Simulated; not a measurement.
Start from `C[CH](C)[GaH2]` and change one atom or group to get `CCC(C)C`.

PBE0-D4/def2-TZVP geometries, multiplicity 1. Each molecule was computed in one conformer, which needn't be the lowest.

Scalar relativity is left out up to krypton.

```json
{"property": "HOMO–LUMO gap (B3LYP/def2-TZVPP) / eV", "`C[CH](C)[GaH2]`": "5.26"}
{"property": "size of the dipole moment (PBE/def2-TZVPP) / D", "`C[CH](C)[GaH2]`": "0.82"}
{"property": "HOMO energy (PBE0/def2-TZVPP) / eV", "`C[CH](C)[GaH2]`": "-7.18"}
{"property": "LUMO energy (PBE/def2-TZVPP) / eV", "`C[CH](C)[GaH2]`": "-2.27"}
{"property": "HOMO–LUMO gap (PBE/def2-TZVPP) / eV", "`C[CH](C)[GaH2]`": "3.76"}
{"property": "LUMO energy (ωB97M-V/def2-TZVPP) / eV", "`C[CH](C)[GaH2]`": "0.20"}
```

(1) What does the change do to each property? (Estimate.)

Results:

(1) Computed: 
```csv
property,`CCC(C)C`,shift
HOMO–LUMO gap (B3LYP/def2-TZVPP) / eV,9.49,4.23
size of the dipole moment (PBE/def2-TZVPP) / D,0.10,-0.72
HOMO energy (PBE0/def2-TZVPP) / eV,-8.78,-1.60
LUMO energy (PBE/def2-TZVPP) / eV,0.43,2.70
HOMO–LUMO gap (PBE/def2-TZVPP) / eV,7.85,4.09
LUMO energy (ωB97M-V/def2-TZVPP) / eV,2.64,2.44
```

With PBE0 the HOMO falls by 1.60 eV and the LUMO rises by 2.67 eV, so the gap widens by about 4.27 eV. PBE moves the HOMO by -1.40 eV and ωB97M-V by -1.74 eV. Dipoles are sizes alone; their direction can turn.

B3LYP here is the variant with VWN-RPA as its local correlation; programs differ in this.

Positive LUMOs are unbound, so they and the gaps depend on the basis.

Wall times of runs on species here (13 to 17 atoms): PBE0-D4/def2-TZVPP single point (2 runs), 3 to 21 s each on 2 to 4 threads, plus one NVIDIA H100 GPU for one of the runs; PBE0-D4/def2-TZVP vibrational analysis, 2.5 min on 4 threads. They ran on AMD EPYC 7R13 or Arm Neoverse V2. The hosts and some GPUs were shared, and the program was a development build.
